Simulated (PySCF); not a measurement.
C5H6, charge +1, doublet (typed; the unrestricted solution is spin-contaminated), geometry from GFN2-xTB (a state made from the parent by changing its charge; the spin is typed, not shown lowest). Base run: CCSD(T)/STO-3G (PySCF).

Input for PySCF:
```python
from pyscf import gto, scf, cc

mol = gto.M(
    atom='''
C    -0.987909    0.718684   -0.179883
C     0.340593    1.135880   -0.136586
C     1.219633   -0.029785    0.098999
C     0.258634   -1.150514    0.185226
C    -1.037660   -0.669217    0.015466
H    -1.840432    1.357167   -0.337740
H     0.692089    2.148207   -0.254592
H     1.826716    0.076291    1.007253
H     1.959306   -0.168751   -0.699937
H     0.537003   -2.178223    0.354359
H    -1.934426   -1.264980    0.031330
''',
    basis='sto-3g',
    charge=1,
    spin=1,
    verbose=5,
)

mf = scf.UHF(mol)
mf.kernel()

mycc = cc.CCSD(mf)
mycc.kernel()
et = mycc.ccsd_t()
print('E(CCSD(T)) = %.10f' % (mycc.e_tot + et))
mf.analyze()
```

Problem. The base was run again with changes. Order these runs by total energy, lowest first: method = ccsd | method = mp2 | method = cisd.

Solution. method = ccsd (ΔE vs base (kcal/mol) 3.96), method = cisd (ΔE vs base (kcal/mol) 28.72), method = mp2 (ΔE vs base (kcal/mol) 46.72)

Open shells are given as the SCF converged; they aren't shown to be the lowest states, and a large step between rows can be another state.
